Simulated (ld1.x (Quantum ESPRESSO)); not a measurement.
**Pseudopotential generation for barium: RRKJ, LDA (PZ), scalar-relativistic.**

- Element: Ba (Z = 56)
- Generator: ld1.x (Quantum ESPRESSO) 7.5
- Type: norm-conserving RRKJ (Kleinman–Bylander form)
- Functional: LDA (PZ)
- Relativity: scalar-relativistic
- Frozen core: [Xe]
- Valence charge: 2
- Reference configuration: 5d0 6s1.5 6p0.5
- Partial waves: 6p (bound): rc 3.30 bohr; 5d (bound, empty): rc 3.85 bohr; 4f channel at 0.35 Ry: rc 3.90 bohr; 6s (bound): rc 3.35 bohr
- Local potential: the s channel
- Core correction: none

All-electron outer shells of the reference configuration (LDA (PZ), scalar-relativistic, ld1.x):

```
shell  level (eV)  outermost node (bohr)  outermost maximum (bohr)
   5s      -34.39                   0.80                      1.47
   5p      -19.38                   0.86                      1.67
   6s       -3.67                   1.96                      4.00
   5d       -2.57                   1.00                      2.49
   6p       -1.55                   2.35                      5.34
```

Problem. Does this generation succeed?

Solution. No. ld1.x (Quantum ESPRESSO) 7.5 stopped with "compute_chi: n is too large": the Bessel-function wave could not be built (negative determinant in compute_phi), and the routine for χ then failed on it.

The run behind this lasted 0.16 s of wall time on one thread (processor not recorded).
